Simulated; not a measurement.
Two structures of C$_{2}$H$_{7}$BO, closed shell, reached by relaxing down either side of one saddle point (PBE0-D4/def2-TZVP). Energies are electronic, without zero-point energy. Computed with an electronic-structure code (basis: def2-TZVPP and def2-QZVPP); correlated methods freeze the cores. Extrapolation: Hartree–Fock as exp(−7.88 √X), correlation as X^−2.97. First:

```xyz
11
angstrom
B -0.4819 1.0458 0.4798
C 0.5151 0.0032 -0.1383
C 0.0360 -1.4454 -0.0620
O -0.7148 2.2674 -0.0570
H -0.2272 2.4197 -0.8721
H -1.0801 0.8134 1.4963
H 0.7877 0.2627 -1.1697
H 1.4459 0.0990 0.4418
H -0.2093 -1.7224 0.9661
H 0.7934 -2.1446 -0.4237
H -0.8650 -1.5989 -0.6615
```

Second:

```tsv
atom	x (Å)	y (Å)	z (Å)
B1	-1.1017	1.8836	1.4512
C2	0.9225	-0.1417	-0.5511
C3	-0.0917	-1.2717	-0.5340
O4	-2.0958	1.5146	0.8929
H5	0.5118	0.7517	-1.0284
H6	-0.1349	2.2487	2.0049
H7	1.8264	-0.4194	-1.0988
H8	1.2336	0.1325	0.4614
H9	-1.0032	-0.9784	-0.0092
H10	0.3105	-2.1599	-0.0408
H11	-0.3776	-1.5600	-1.5482
```

**Question.** Which bonds change from the first to the second?

**Answer.** C₂H₇BO ([CH3][CH2][BH][OH]) → BHO ([BH][O]) + C₂H₆ (CC); bonds formed: C2–H5; bonds broken: B1–C2, O4–H5.

**Question.** Give the saddle point's structure and its height above each. (To be estimated.)

**Answer.** Computed: 260.4 kJ/mol above the first and 222.6 kJ/mol above the second (CCSD(T) at an estimated basis limit (MP2 extrapolated from triple and quadruple zeta, plus CCSD(T) − MP2 in triple zeta)).
B1  (-0.566, 1.225, 0.633)
C2  (0.588, 0.124, -0.212)
C3  (-0.040, -1.260, -0.181)
O4  (-0.981, 2.149, -0.158)
H5  (-0.109, 1.197, -0.617)
H6  (-0.730, 0.855, 1.763)
H7  (1.038, 0.316, -1.201)
H8  (1.416, 0.249, 0.492)
H9  (-0.456, -1.483, 0.804)
H10  (0.692, -2.035, -0.415)
H11  (-0.852, -1.336, -0.907)
(Å)

T1 diagnostic: at most 0.016.

Labels in which every atom is bracketed show which atoms are joined, not bond orders.

For scale, one of the runs: CCSD(T)/def2-TZVPP, 222 basis functions, launched by `dft run in.yaml --threads 4 --pin off --events-out ev --progress --plain --max-ram 9574MiB`. Time: 44 s of wall clock on 4 CPU threads of an Arm Neoverse V2; the host was shared. Peak host memory: 3.7 GiB.
